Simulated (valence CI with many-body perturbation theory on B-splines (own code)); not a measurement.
## E1 transitions of Md LXIX

Computed by valence CI with perturbative core correlation (CI+MBPT): five valence electrons over a frozen Dirac-Fock core [Ar] 3d10, radial functions for each j: 9 s, 9 p, 8 d, 6 f, 3 g, 1 h, with the one-electron correlation potential Σ1 (screened to all orders), the two-electron term Σ2, the three-electron term Σ3, Breit, model QED; selected single and double excitations, second order for the rest (own B-spline code, finite nucleus).

The last digits are not significant, and no measured levels were compared; by estimate large intervals hold to a few tenths of a per cent, small ones and those within an open d or f shell to about a per cent. Among the levels kept, up to 540 cm⁻¹ of a level comes from second order outside the variational space, and about a tenth of that is noise between levels of different J, which matters for small intervals.

Lines 1 to 50 of 227 in falling wavelength, among levels below 9464.1 × 10³ cm⁻¹, chosen from the strongest by gf and those to the six lowest levels. Wavelengths and rates use the calculated energies. Electric multipoles are in the length gauge, E1 and E2 with the static RPA response of the core. Weak lines are less certain than strong ones. Lines between different terms over intervals too small for the method are left out, as are lines whose strength nearly cancels.

Levels are named by their leading jj configuration (3d3/2^4 stands for four electrons in 3d with j = 3/2), which in mixed levels can hold well under half, so a name can repeat and another be missing. Letters in brackets count levels of one name in rising energy.

```csv
λ vac (nm),Upper,Lower,A (s⁻¹),S (a.u.)
8.773,(4s 4p1/2^2 4p3/2 4d3/2) J=5/2 [a],(4s^2 4p1/2 4p3/2 4d3/2) J=3/2 [b],8.06e+09,1.61e-02
8.744,(4s^2 4p1/2 4p3/2^2) J=3/2,(4s^2 4p1/2^2 4d5/2) J=5/2,3.40e+06,4.49e-06
8.283,(4s^2 4p1/2 4p3/2^2) J=5/2,(4s^2 4p1/2^2 4d5/2) J=5/2,9.28e+06,1.56e-05
8.064,(4s 4p1/2^2 4p3/2 4d3/2) J=7/2,(4s^2 4p1/2 4p3/2 4d3/2) J=5/2 [b],2.13e+10,4.41e-02
7.597,(4s 4p1/2^2 4p3/2 4d3/2) J=3/2 [b],(4s^2 4p1/2 4p3/2 4d3/2) J=1/2 [b],8.33e+09,7.21e-03
7.547,(4s 4p1/2^2 4p3/2 4d3/2) J=3/2 [b],(4s^2 4p1/2 4p3/2 4d3/2) J=3/2 [b],1.91e+10,1.62e-02
7.480,(4s 4p1/2^2 4p3/2 4d5/2) J=9/2,(4s^2 4p1/2 4p3/2 4d5/2) J=9/2,2.37e+10,4.89e-02
7.456,(4s 4p1/2^2 4p3/2 4d5/2) J=7/2 [a],(4s^2 4p1/2 4p3/2 4d5/2) J=7/2 [b],1.48e+10,2.42e-02
7.363,(4s 4p1/2^2 4p3/2 4d3/2) J=5/2 [a],(4s^2 4p1/2 4p3/2 4d3/2) J=7/2,6.98e+09,8.25e-03
7.337,(4s 4p1/2^2 4p3/2 4d5/2) J=7/2 [a],(4s^2 4p1/2 4p3/2 4d5/2) J=5/2 [b],2.08e+10,3.24e-02
7.279,(4s 4p1/2^2 4p3/2^2) J=5/2,(4s^2 4p1/2 4p3/2^2) J=5/2,2.67e+10,3.05e-02
7.217,(4s 4p1/2^2 4p3/2 4d3/2) J=1/2 [b],(4s^2 4p1/2 4p3/2 4d3/2) J=1/2 [b],2.68e+10,9.93e-03
7.083,(4s 4p1/2^2 4p3/2 4d5/2) J=9/2,(4s^2 4p1/2 4p3/2 4d5/2) J=7/2 [a],4.33e+10,7.59e-02
7.065,(4s 4p1/2^2 4p3/2 4d3/2) J=5/2 [a],(4s^2 4p1/2 4p3/2 4d3/2) J=3/2 [a],1.06e+10,1.11e-02
7.058,(4s 4p1/2^2 4p3/2 4d3/2) J=5/2 [b],(4s^2 4p1/2 4p3/2 4d3/2) J=5/2 [b],2.03e+10,2.12e-02
7.050,(4s 4p1/2^2 4p3/2 4d5/2) J=5/2 [a],(4s^2 4p1/2 4p3/2 4d5/2) J=5/2 [a],3.35e+10,3.48e-02
7.030,(4s 4p1/2^2 4p3/2 4d3/2) J=3/2 [a],(4s^2 4p1/2 4p3/2 4d3/2) J=3/2 [a],2.58e+10,1.77e-02
7.025,(4s 4p1/2^2 4p3/2 4d5/2) J=7/2 [b],(4s^2 4p1/2 4p3/2 4d5/2) J=7/2 [b],1.22e+10,1.67e-02
7.008,(4s 4p1/2^2 4p3/2 4d3/2) J=1/2 [a],(4s^2 4p1/2 4p3/2 4d3/2) J=1/2 [a],3.97e+10,1.35e-02
7.007,(4s 4p1/2^2 4p3/2 4d3/2) J=1/2 [a],(4s^2 4p1/2 4p3/2 4d3/2) J=3/2 [a],1.78e+10,6.03e-03
7.006,(4s 4p1/2^2 4p3/2 4d3/2) J=7/2,(4s^2 4p1/2 4p3/2 4d3/2) J=7/2,3.44e+10,4.67e-02
7.004,(4s 4p1/2^2 4p3/2 4d3/2) J=5/2 [a],(4s^2 4p1/2 4p3/2 4d3/2) J=5/2 [a],3.32e+10,3.38e-02
6.970,(4s 4p1/2^2 4p3/2 4d3/2) J=3/2 [a],(4s^2 4p1/2 4p3/2 4d3/2) J=5/2 [a],2.79e+10,1.87e-02
6.957,(4s 4p1/2^2 4p3/2^2) J=5/2,(4s^2 4p1/2 4p3/2^2) J=3/2,3.79e+10,3.78e-02
6.932,(4s 4p1/2^2 4p3/2 4d5/2) J=5/2 [a],(4s^2 4p1/2 4p3/2 4d5/2) J=3/2 [a],4.28e+10,4.23e-02
6.919,(4s 4p1/2^2 4p3/2 4d5/2) J=7/2 [b],(4s^2 4p1/2 4p3/2 4d5/2) J=5/2 [b],1.98e+10,2.59e-02
6.856,(4s 4p1/2^2 4p3/2 4d5/2) J=1/2,(4s^2 4p1/2 4p3/2 4d5/2) J=3/2 [b],7.13e+10,2.27e-02
6.797,(4s 4p1/2^2 4p3/2 4d5/2) J=3/2 [b],(4s^2 4p1/2 4p3/2 4d5/2) J=1/2,3.75e+10,2.33e-02
6.762,(4s 4p1/2^2 4p3/2^2) J=1/2,(4s^2 4p1/2 4p3/2^2) J=1/2,8.56e+10,2.61e-02
6.725,(4s 4p1/2^2 4p3/2 4d5/2) J=3/2 [b],(4s^2 4p1/2 4p3/2 4d5/2) J=3/2 [b],5.04e+10,3.02e-02
6.696,(4s 4p1/2^2 4p3/2^2) J=3/2,(4s^2 4p1/2 4p3/2^2) J=1/2,9.43e+07,5.59e-05
6.680,(4s 4p1/2^2 4p3/2 4d3/2) J=7/2,(4s^2 4p1/2 4p3/2 4d3/2) J=5/2 [a],7.55e+09,8.88e-03
6.655,(4s 4p1/2^2 4p3/2 4d5/2) J=3/2 [a],(4s^2 4p1/2 4p3/2 4d5/2) J=5/2 [a],5.63e+10,3.28e-02
6.591,(4s 4p1/2^2 4p3/2 4d5/2) J=7/2 [a],(4s^2 4p1/2 4p3/2 4d5/2) J=9/2,2.79e+10,3.15e-02
6.550,(4s 4p1/2^2 4p3/2 4d5/2) J=3/2 [a],(4s^2 4p1/2 4p3/2 4d5/2) J=3/2 [a],1.54e+10,8.52e-03
6.452,(4s 4p1/2^2 4p3/2 4d5/2) J=5/2 [b],(4s^2 4p1/2 4p3/2 4d5/2) J=7/2 [b],8.70e+10,6.92e-02
6.362,(4s 4p1/2^2 4p3/2 4d5/2) J=5/2 [b],(4s^2 4p1/2 4p3/2 4d5/2) J=5/2 [b],3.08e+10,2.35e-02
6.323,(4s 4p1/2^2 4p3/2^2) J=3/2,(4s^2 4p1/2 4p3/2^2) J=5/2,9.95e+10,4.96e-02
6.280,(4s 4p1/2^2 4p3/2 4d5/2) J=7/2 [a],(4s^2 4p1/2 4p3/2 4d5/2) J=7/2 [a],1.30e+10,1.27e-02
6.251,(4s 4p1/2^2 4p3/2 4d5/2) J=7/2 [b],(4s^2 4p1/2 4p3/2 4d5/2) J=9/2,6.52e+10,6.29e-02
6.249,(4s 4p1/2^2 4p3/2 4d3/2) J=3/2 [b],(4s^2 4p1/2 4p3/2 4d3/2) J=1/2 [a],1.57e+10,7.57e-03
6.234,(4s 4p1/2^2 4p3/2 4d3/2) J=5/2 [b],(4s^2 4p1/2 4p3/2 4d3/2) J=7/2,9.52e+10,6.83e-02
6.200,(4s 4p1/2^2 4p3/2 4d3/2) J=3/2 [b],(4s^2 4p1/2 4p3/2 4d3/2) J=5/2 [a],5.26e+10,2.48e-02
6.133,(4s 4p1/2^2 4p3/2^2) J=1/2,(4s^2 4p1/2 4p3/2^2) J=3/2,5.61e+08,1.28e-04
6.079,(4s 4p1/2^2 4p3/2^2) J=3/2,(4s^2 4p1/2 4p3/2^2) J=3/2,3.32e+10,1.47e-02
6.038,(4s 4p1/2^2 4p3/2 4d5/2) J=3/2 [b],(4s^2 4p1/2 4p3/2 4d5/2) J=5/2 [a],2.00e+10,8.70e-03
6.019,(4s 4p1/2^2 4p3/2 4d3/2) J=5/2 [b],(4s^2 4p1/2 4p3/2 4d3/2) J=3/2 [a],8.63e+09,5.57e-03
5.989,(4s 4p1/2^2 4p3/2 4d3/2) J=1/2 [b],(4s^2 4p1/2 4p3/2 4d3/2) J=3/2 [a],7.59e+10,1.61e-02
5.971,(4s 4p1/2^2 4p3/2 4d5/2) J=7/2 [b],(4s^2 4p1/2 4p3/2 4d5/2) J=7/2 [a],3.05e+10,2.56e-02
5.490,(4s 4p1/2^2 4p3/2 4d3/2) J=5/2 [a],(4s 4p1/2^2 4p3/2^2) J=3/2,1.56e+10,7.66e-03
```

Timing: the run behind this took 3.8 min of wall time on one thread of Intel Xeon Platinum 8488C (Sapphire Rapids). The host was shared, so the time is rough.
